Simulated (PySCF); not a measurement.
Zero-point energy (kcal/mol) of eight silicon and germanium compounds: PBE-D3(BJ) beside PBE0-D3(BJ), computed with PySCF for isolated molecules in the bases named; differences from unrounded values. The eight are the first of their class met in an unordered collection, after screening for sound electronic states; none was chosen by its value. Each level has its own optimised geometry.

```tsv
molecule	basis	PBE0-D3(BJ)	PBE-D3(BJ)	difference
C₄H₆Si, SMILES C#C[SiH2]C=C	def2-SVP	49.47	47.79	-1.68
C3H9FSi, SMILES [Si@@H](CC)(C)F	def2-SVP	71.54	[?]	[?]
C4H7NSi, SMILES N1CC=C[SiH2]C=1	def2-SVP	62.38	60.05	-2.33
Si(H)(F)(Br)(Me) (CH4BrFSi), SMILES F[SiH](C)Br	def2-SVP	31.29	[?]	[?]
CH6ClFSi3, SMILES [SiH2]1C[Si@](Cl)([SiH2]1)F	def2-SVP	41.51	40.09	-1.42
SiCl2Br2, SMILES Cl[Si](Cl)(Br)Br	def2-SVP	4.02	3.85	-0.17
Si(H)(Me)2(PH2) (C2H9PSi), SMILES C[SiH](C)P	def2-SVP	62.83	[?]	[?]
CH8GeOSi, SMILES CO[SiH2][GeH3]	def2-SVP	52.00	50.15	-1.85
```

**Question.** What belongs in the gaps? (An estimate is asked for; the answer gives what the named calculation found.)

**Answer.** 
- Si(H)(F)(Br)(Me) (CH4BrFSi), SMILES F[SiH](C)Br, PBE-D3(BJ): 30.30
- Si(H)(F)(Br)(Me) (CH4BrFSi), SMILES F[SiH](C)Br, difference: -0.99
- Si(H)(Me)2(PH2) (C2H9PSi), SMILES C[SiH](C)P, PBE-D3(BJ): 60.87
- Si(H)(Me)2(PH2) (C2H9PSi), SMILES C[SiH](C)P, difference: -1.96
- C3H9FSi, SMILES [Si@@H](CC)(C)F, PBE-D3(BJ): 69.35
- C3H9FSi, SMILES [Si@@H](CC)(C)F, difference: -2.20

PBE-D3(BJ) lies below PBE0-D3(BJ) in 8 and above it in 0 of the eight; the mean signed difference is -1.58 and the largest -2.33 kcal/mol.
